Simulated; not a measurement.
Relaxation path of B3H3O3 (intended: SMILES B1OBOBO1) (force-field geometry of the drawing). Calculation: B3LYP (VWN5)-D3(BJ)/def2-TZVP, restricted as run.

```xyz
9

B     -0.3943     1.1662     0.4554
O     -0.6000    -0.0636     1.2440
B     -0.6899    -1.0991     0.1970
O      0.4293    -1.2680    -0.7606
B      1.3264    -0.1061    -0.5869
O      0.7583     1.2537    -0.4729
H     -1.3766     1.7380     0.1265
H     -1.7751    -1.3159    -0.2219
H      2.3219    -0.3052     0.0193
```
Charge 0, spin multiplicity 1.

Energy above the end point at the optimiser's evaluations (trial steps that it rejected included):

(evaluation, kcal/mol): (1, 73.62); (2, 38.36); (3, 22.98); (4, 12.50); (5, 6.92); (6, 2.72); (7, 0.47); (8, 0.00); (9, 0.00)

Distances along the way (Å):

```csv
evaluation,B3–O4,B1–O6,O4–B5
1,1.48,1.48,1.48
2,1.43,1.43,1.43
4,1.37,1.37,1.38
5,1.37,1.37,1.37
7,1.37,1.37,1.37
9,1.38,1.38,1.38
```

Outcome: the intended bonds are there; minimum (D3h).
